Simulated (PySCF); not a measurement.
# Po³⁺ (polonium, charge +3) across methods

[Xe] 4f14 5d10 6s2 6p1, 2P determinant. Computed with PySCF 2.14 in aug-cc-pwCVQZ-PP with ECP60MDF, with scalar relativity through the core potential.

```csv
method,E (hartree),mean ε 6s α (eV),mean ε 6s β (eV),mean ε 6p α (eV),Σ⟨r²⟩ (bohr²),⟨S²⟩
LDA,-235.5407,-44.279,-43.628,-30.585,37.61,0.750
r2SCAN,-235.9709,-44.237,-43.199,-30.813,37.49,0.753
PBE0,-235.8724,-45.321,-44.173,-31.665,37.56,0.751
PBE,-235.8934,-43.873,-43.110,-30.442,37.57,0.751
```

**Question.** Estimate the same row for UHF.

**Answer.** E (hartree) = -234.87759; mean ε 6s α (eV) = -48.536; mean ε 6s β (eV) = -46.119; mean ε 6p α (eV) = -34.568; Σ⟨r²⟩ (bohr²) = 37.84; ⟨S²⟩ = 0.755.

Energies and moments cover only the electrons outside the core potential. Spin-orbit coupling, absent here, splits the open shell strongly.

Run times: 5 timed runs behind this took 2.4 to 9.8 s of wall time each (median 7.1 s), on 2 threads of Arm Neoverse V1. The hosts were shared, so the times are rough. Work shared with other runs, such as the integrals, isn't counted.
